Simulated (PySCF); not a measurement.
Work out the structure from these simulated measurements.

Elements present: C, H, Se and Si. Monoisotopic mass: 333.9047 u.

| Item | Value |
| --- | --- |
| Polarisability | 211.0 au [B3LYP/def2-SVPD] |
| 13C NMR | chemical shifts (computed TMS as zero) by class: 12.2 (2 C), 1.1 (4 C) ppm [GIAO PBE0/pcSseg-1] |
| NMR, other nuclei | isotropic shieldings of nuclei other than C and H, by class: 295 (1 Si), 329 (2 Si), 2188 (2 Se) ppm [GIAO PBE0/pcSseg-1] |
| Dipole | 1.45 D [B3LYP/def2-SVPD] |
| Triplet | lowest triplet excitation (Tamm–Dancoff): 4.40 eV [TDA B3LYP/def2-SVPD] |
| 1H NMR | chemical shifts (computed TMS as zero) by class: 0.65 (6 H), 0.48 (12 H) ppm [GIAO PBE0/pcSseg-1] |
| UV, first state | lowest singlet excitation: 4.64 eV (267 nm, f = 0.008) [TDDFT B3LYP/def2-SVPD] |
| Rotational structure | rotational constants A, B, C: 0.453, 0.451, 0.305 GHz [PBE0-D3(BJ)/def2-SVP] |

Gas-phase values; electronic properties from PySCF, density fitting. Levels stand in brackets. Isolated species at its PBE0-D3(BJ)/def2-SVP geometry (one conformer only). The calculation is non-relativistic and has no spin–orbit coupling, an omission that weighs most on selenium. NMR classes are plain means over equivalent atoms (diastereotopic ones count apart unless rotation or inversion swaps them), as if these changed places fast.

Task: Which formula fits the mass and the elements?

Result: C6H18Se2Si3 (calculated 333.9047). No other formula that holds each of these elements comes within 0.0003 u with a fitting electron parity and a possible valence count.

Task: Give a SMILES that accounts for the data.

Result: Numbering: `[CH3:1][Si:2]1([CH3:3])[Se:4][Si:5]([CH3:6])([CH3:7])[Si:8]([CH3:9])([CH3:10])[Se:11]1`. 6 carbons fall into 2 classes; from least to most shielded: Si-methyl carbon [C1/C3] (12.2 ppm, 2 C), Si-methyl carbon [C6/C7/C9/C10] (1.1 ppm, 4 C, up to 3.2 ppm apart in this geometry). Hydrogen classes from least to most shielded: 6 H on 2 Si-methyl carbons, C1/C3 (0.65 ppm), 12 H on 4 Si-methyl carbons, C6/C7/C9/C10 (0.48 ppm, a mean of values up to 0.8 ppm apart in this geometry). The other shieldings belong to: 295 ppm, four-coordinate silicon [Si2]; 329 ppm, four-coordinate silicon [Si5/Si8]; 2188 ppm, selenium bonded to 2 Si [Se4/Se11]. S1 is mainly HOMO→LUMO (weight 0.96); the largest Löwdin shares of the orbital it empties are 0.37 on a selenium bonded to 2 Si, 0.28 on a selenium bonded to 2 Si, 0.09 on a four-coordinate silicon and 0.08 on a four-coordinate silicon, of the orbital it fills 0.18 on a selenium bonded to 2 Si, 0.17 on a selenium bonded to 2 Si and 0.12 on each of 2 atoms of one kind (four-coordinate silicon). The optimised geometry has point group C1 and is an asymmetric top. Structure: 2,2,4,4,5,5-hexamethyl-1,3,2,4,5-diselenatrisilolane (`C[Si]1(C)[Se][Si](C)(C)[Se][Si]1(C)C`). The assignments are read from this structure; whether some other isomer fits the data as well wasn't checked.

Wall time of the runs with 29 atoms in the input: PBE0/pcSseg-1 NMR shielding, 3.2 min; TDDFT B3LYP/def2-SVPD, 5.8 min; PBE0-D3(BJ)/def2-SVP geometry optimisation, 22 min. They ran on one thread of Arm Neoverse V1. Each time covers all that its run computed. The hosts were shared with other jobs.
